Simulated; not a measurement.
`S=C[CH2][GeH3]` + `F[SiH](Cl)Cl` → `F[Si](Cl)(Cl)[GeH3]` + `CC=S`  (formal exchange of groups at a Ge–C bond)

Calculated with an electronic-structure code (gas phase, PBE0-D4/def2-TZVP geometries, no zero-point term in ΔE). CCSD(T)/CBS is the MP2 limit (def2-TZVPP, def2-QZVPP) plus CCSD(T) − MP2 in def2-TZVPP, frozen cores. Functionals use def2-TZVPP. B3LYP here is the variant with VWN-RPA as its local correlation; programs differ in this. HSE06 is defined as in plane-wave codes. For Ge outer-core shells are correlated without core-valence functions, which leaves a few kJ/mol of doubt a bond. Scalar relativity is left out up to krypton. One conformer a species, not always the lowest.

| level | ΔE (kJ/mol) | difference from CCSD(T)/CBS |
| --- | --- | --- |
| LDA (SPW92) | -27.7 | -9.6 |
| PBE-D4 | -30.2 | -12.1 |
| revPBE-D4 | -27.7 | -9.6 |
| BLYP-D4 | -26.2 | -8.1 |
| r2SCAN-D4 | -23.2 | -5.1 |
| B97M-V | -23.6 | -5.5 |
| PBE0-D4 | -27.3 | -9.2 |
| B3LYP-D4 | -24.7 | -6.6 |
| r2SCAN0-D4 | -22.3 | -4.2 |
| HSE06-D4 | -27.2 | -9.1 |
| CAM-B3LYP-D4 | -22.8 | -4.7 |
| ωB97X-V | -22.6 | -4.5 |
| ωB97M-V | -21.4 | -3.3 |
| B2PLYP | -18.7 | -0.6 |
| PBE-QIDH | -18.7 | -0.6 |
| PBE | -29.7 | -11.6 |
| revPBE | -30.2 | -12.1 |
| BLYP | -26.0 | -7.9 |
| r2SCAN | -23.1 | -5.0 |
| PBE0 | -26.7 | -8.6 |
| B3LYP | -23.8 | -5.7 |
| r2SCANh | -22.7 | -4.6 |
| r2SCAN0 | -22.1 | -4.0 |
| CAM-B3LYP | -21.9 | -3.8 |
| LC-ωPBE | -25.2 | -7.1 |
| RPA@PBE/def2-TZVPP | -13.2 | 4.9 |
| HF/def2-SVP | -19.0 | -0.9 |
| MP2/def2-SVP | -13.0 | 5.1 |
| CCSD/def2-SVP | -19.9 | -1.8 |
| CCSD(T)/def2-SVP | -19.4 | -1.3 |
| MP2/def2-TZVPP | -9.3 | 8.8 |
| SCS-MP2/def2-TZVPP | -10.3 | 7.8 |
| CCSD/def2-TZVPP | -16.3 | 1.8 |
| CCSD(T)/def2-TZVPP | -15.9 | 2.2 |
| HF/def2-QZVPP | -14.9 | 3.2 |
| MP2/def2-QZVPP | -10.5 | 7.6 |
| SCS-MP2/def2-QZVPP | -11.2 | 6.9 |
| HF/CBS(def2) | -14.8 | 3.3 |
| MP2/CBS(def2) | -11.5 | 6.6 |
| CCSD/CBS(def2) | -18.5 | -0.4 |
| CCSD(T)/CBS | -18.1 | 0 |

Largest T1 diagnostic among the species: 0.016.

From BLYP to BHLYP (50 % exact exchange), in def2-TZVPP and without D4, ΔE moves by +5.8 kJ/mol. Leaving LDA and LC-ωPBE aside and taking each functional with its dispersion term where it has one, the values spread over 11.5 kJ/mol, from PBE-D4 to B2PLYP.

CCSD(T)/CBS has its own doubt, a few kJ/mol and more with outer-core shells, so smaller differences from it don't rank the levels.

Wall-clock times of runs on species here (5 to 10 atoms): BLYP-D4/def2-TZVPP single point (4 runs), 0.8 to 2 s each; PBE-D4/def2-TZVPP single point (4 runs), 1 to 4 s each; r2SCAN0-D4/def2-TZVPP single point (4 runs), 1.9 to 6.5 s each; B3LYP-D4/def2-TZVPP single point (4 runs), 1.3 to 8 s each; MP2/def2-QZVPP single point (4 runs), 7 to 40 s each; CCSD(T)/def2-TZVPP single point (4 runs), 10 s to 3.7 min each. They ran on 2 to 4 threads of various Arm Neoverse processors (where recorded). Some hosts were shared with other jobs. The program was a development build.
